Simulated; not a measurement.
The numbers below are computed, except where a source is named.
Fractional charge and spin in the 6p shell of neptunium: the spin-up occupation runs from 2 to 3 and the spin-down occupation from 2 to 3; the fullest corner is Np3+, [Hg] 5f(up 2, down 2) 6p(up 3, down 3). Code: a radial shooting solver on a logarithmic mesh with Libxc functionals. Model: scalar-relativistic Kohn-Sham, PBE, spin-polarised, spherical densities, finite nucleus; Fermi nuclear charge, rms radius of each element as measured or else 0.836 A^(1/3) + 0.57 fm. Energy (eV) minus the two flat planes that join the four corners (they meet along the diagonal where the two added fractions sum to one electron); zero is where a piecewise linear energy would lie.

down \ up       2    2.25     2.5    2.75       3
2           0.000  -1.137  -1.513  -1.132   0.000
2.25       -1.137  -1.460  -1.028   0.152  -1.087
2.5        -1.513  -1.028   0.202  -0.988  -1.445
2.75       -1.132   0.152  -0.988  -1.397  -1.080
3           0.000  -1.087  -1.445  -1.080   0.000

Corners above the fullest one (they belong to Np4+ and the next ion): (up 3, down 2) 52.358 eV, (up 2, down 3) 52.358 eV, (up 2, down 2) 117.36 eV. With half an added electron in each spin the energy lies 0.202 eV from the planes, and with half an added electron in spin up alone -1.513 eV. The planes are only a guide here: the flat-plane condition holds for ground states with one frontier orbital, while this shell lies below other occupied shells, so the corners above the fullest one are inner-hole states and not the ground states of those ions.

Run times: 15 timed runs behind this took 0.35 to 0.37 s of wall time each (median 0.36 s), on one thread (processor not recorded).
